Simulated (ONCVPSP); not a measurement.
**Pseudopotential generation for Ru (Z = 44): ONCV, PBE, scalar-relativistic.**

| Item | Value |
| --- | --- |
| Element | ruthenium |
| Generator | ONCVPSP 4.0.1 |
| Type | optimised norm-conserving Vanderbilt (ONCV) |
| Functional | PBE |
| Relativity | scalar-relativistic |
| Frozen core | [Ar] 3d10 |
| Valence charge | 16 |
| Reference configuration | 4s2 4p6 4d7 5p1 |
| Partial waves | 4s: rc 1.70 bohr, ncon 4, nbas 8, qcut 6.4 1/bohr, 3 projectors, debl 1.4 Ha; 4p+5p: rc 1.65 bohr, ncon 4, nbas 8, qcut 9.7 1/bohr, 2 projectors; 4d: rc 1.80 bohr, ncon 3, nbas 8, qcut 7.9 1/bohr, 1 projector |
| Local potential | polynomial inside 1.60 bohr (lpopt 1, dvloc0 0 Ha) |
| Core correction | Teter function, fcfact 4.25, rcfact 1.55 |

In the s channel the program set the typed energies aside and used -2.866, 0.250, 1.650 Ha.

All-electron outer shells of the reference configuration (PBE, scalar-relativistic, ld1.x):

| shell | level (eV) | outermost node (bohr) | outermost maximum (bohr) |
| --- | --- | --- | --- |
| 3d | -274.68 | – | 0.30 |
| 4s | -77.99 | 0.48 | 0.92 |
| 4p | -48.05 | 0.49 | 0.98 |
| 4d | -6.76 | 0.48 | 1.21 |
| 5p | -1.72 | 1.41 | 3.77 |

Results:

```
Cutoffs needed             : 23 Ha and 31 Ha (the cutoffs (Ha) at which the residual kinetic energy of the hardest occupied pseudo-wave falls to 1 and 0.1 mHa per electron)
Ghost test                 : no bound ghost flagged; no localised positive-energy state flagged
Configuration tests        : 1 of 4 tests not solved or not reliable
rms error of d²Exc/dni dnj : 3.19 mHa without and 2.76 mHa with the model core
```

Generation and tests took about 3.5 s on one core of a shared server CPU.
